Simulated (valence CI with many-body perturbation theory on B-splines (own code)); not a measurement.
Fm⁹⁵⁺ in brief

Method: configuration interaction combined with many-body perturbation theory (CI+MBPT): three valence electrons over a frozen Dirac-Fock core [He], radial functions for each j: 11 s, 11 p, 9 d, 7 f, 5 g, 2 h, 1 i, with the one-electron correlation potential Σ1, the two-electron term Σ2, the three-electron term Σ3, Breit, model QED; selected CI, second order for the rest (own B-spline code, finite nucleus).

No measured spectrum was set against this ion. As an estimate, large intervals hold to a few tenths of a per cent, small ones and those within an open d or f shell to about a per cent.

Levels are named by their leading jj configuration (3d3/2^4 stands for four electrons in 3d with j = 3/2), which in mixed levels can hold well under half, so a name can repeat and another be missing.

Rates and lifetimes use the calculated energies. Strong lines usually hold to 10 to 20 %, long lifetimes can be off by a factor of two.

Question: What is the ground level?

Answer: (2s^2 2p1/2) J=1/2, composition 100 % 2s2.2p 2P°, g = 0.561.

Question: What is the ionisation energy?

Answer: 39101 eV; NIST lists 39100 ± 400 eV (theoretical).

Question: How well does LS coupling describe the low levels?

Answer: Among the lowest 20 levels the leading LS term, summed over configurations, holds 76 % on average. For single configurations the figures are 75 % in LS and 100 % in jj coupling. Terms mix most in the J = 1/2 level at 471 eV, where the leading one holds 46 %.

Question: What are the static dipole polarisabilities of the lowest levels?

Answer: (2s^2 2p1/2) J=1/2 2.96e-05 bohr³, of which the core gives 4.54e-08.

Question: Where does the other parity begin?

Answer: At (2s 2p1/2^2) J=1/2, 471 eV.

Question: Among levels below 31334 eV, which E1 lines absorb most strongly from the ground level?

Answer: to (2s^2 3d3/2) J=3/2 at 0.05058 nm, f = 0.455; to (2s 2p1/2 2p3/2) J=3/2 at 0.1849 nm, f = 0.313; to (2s 2p1/2 3p1/2) J=3/2 at 0.05411 nm, f = 0.185.

Question: Name the longest-lived excited levels whose lifetime is computed, and their main decay.

Answer: (2s 2p1/2 2p3/2) J=5/2 at 6585 eV lives 21.3 ps, mostly by E2 to (2s 2p1/2^2) J=1/2.

Cost: the run behind this took 2.3 min (wall time) on one thread of Arm Neoverse V1. The host was shared with other jobs, which can slow a run.
